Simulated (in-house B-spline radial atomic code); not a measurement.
RPA and G0W0 for the livermorium ion Lv⁺, [Rn] 5f14 6d10 7s2 7p3, highest spin, as one setting changes: the radius of a hard wall (bohr). Start: Hartree-Fock. A dash marks a level of low quasi-particle weight. Computed with a B-spline radial code for spherical atoms: all electrons, scalar-relativistic (spin-free one-electron X2C), finite nucleus, each spin shell either full or empty, empty states to l = 9 with an (l + 1/2)⁻⁴ tail; G0W0 by contour deformation at full frequency.

The configuration is carried over from the isoelectronic series.

Without the two-electron picture change, the correlation of inner shells comes somewhat too large for so heavy an element.

Spin-orbit coupling, left out, splits p levels strongly here.

| radius of a hard wall (bohr) | mean-field level (eV) | G0W0 level (eV) | RPA correlation (Eh) |
| --- | --- | --- | --- |
| 2.5 | 38.55 | 7p up 37.27 | -10.921 |
| 3 | 7.036 | 7p up 6.043 | -10.846 |
| 3.5 | -5.740 | 7p up -6.595 | -10.808 |
| 4 | -11.393 | 7p up -12.182 | -10.787 |
| 5 | ? | ? | ? |
| 6 | ? | ? | ? |
| 8 | -16.754 | 7p up -17.365 | -10.755 |
| 12 | -16.774 | 7p up -17.374 | -10.752 |

(1) What belongs in the row for 6?

(2) What belongs in the row for 5?

Answers

(1) mean-field level (eV): -16.414; G0W0 level (eV): 7p up -17.081; RPA correlation (Eh): -10.76.

(2) mean-field level (eV): -15.391; G0W0 level (eV): 7p up -16.109; RPA correlation (Eh): -10.768.

Cost: 6 timed runs behind this took 12 to 14 s of wall time each (median 13 s), on one thread (processor not recorded).
